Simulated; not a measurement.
Reactions of `C[BH][GeH3]`.

Program: an electronic-structure code. Geometries: PBE0-D4/def2-TZVP. ΔE: electronic, gas phase. CCSD(T)/CBS is the MP2 limit (def2-TZVPP, def2-QZVPP) plus CCSD(T) − MP2 in def2-TZVPP, frozen cores. This one scheme is used for every species, atoms too. Functionals use def2-TZVPP. Open shells (•) are unrestricted, without spin–orbit coupling. Spin–orbit coupling would lower the free atoms: a little for B, C; clearly for Ge. Bonds to Ge, Se are less sure, by a few kJ/mol each and by 10 to 20 or more in all where they break to atoms, as the def2 sets lack core-valence functions. Scalar relativity is left out up to krypton. Each species was taken in one conformer, which may not be the lowest.

```csv
reaction,CCSD(T)/CBS(def2) (eV)
`C[BH][GeH3]` + NH₃ → `N[BH][GeH3]` + CH₄,-1.53
`C[BH][GeH3]` + `NC=[Se]` → `CBNC=[Se]` + GeH₄,-1.34
`C[BH][GeH3]` → B• + C• + Ge• + 7 H•,33.43
`C[BH][GeH3]` + `[SiH3][SiH3]` → `[SiH3][SiH2][BH][GeH3]` + CH₄,?
`C[BH][GeH3]` + `CN[SiH2]F` → `C[N]([GeH3])[SiH2]F` + `BC`,-0.14
```

**Question.** Fill in the missing values. (Best estimate.)

**Answer.** The calculation gave: `C[BH][GeH3]` + `[SiH3][SiH3]` → `[SiH3][SiH2][BH][GeH3]` + CH₄: +0.03 eV.

Largest T1 diagnostic: 0.017, for `CBNC=[Se]`.

Wall-clock times of runs on species here: PBE0-D4/def2-TZVP vibrational analysis (11 runs), 1.7 s to 7.5 min each. They ran on 2 to 4 threads of various AMD EPYC and Arm Neoverse processors (where recorded), plus one NVIDIA H100 GPU for one of the runs. Some shared hosts and GPUs; development build.
